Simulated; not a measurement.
The gradient vanishes at this geometry of SiHCl (point group C∞v).

```xyz
3

Si     0.0000     0.0000     0.2308
H      0.0000     0.0000     1.8899
Cl     0.0000     0.0000    -2.1208
```
Charge 0, spin multiplicity 1.

Task: Is this stationary point a minimum or a saddle point for r2SCAN0/def2-TZVP, restricted as run? Give the evidence from the Hessian.

Result: Saddle of order 2, 1371i, 1371i cm⁻¹. Modes (cm⁻¹): 1371i, 1371i, 299, 1530. The lowest imaginary mode moves mainly H2. Stepping along it and relaxing lowers the energy by 77.0 kcal/mol: the bonds are kept, in a shape that is bent, 95° (that point against this one: Cl–Si 2.07 against 2.35 Å; H–Si 1.52 against 1.66 Å; sorted bond angles differing by up to 85°), and the point group is then Cs (minimum).
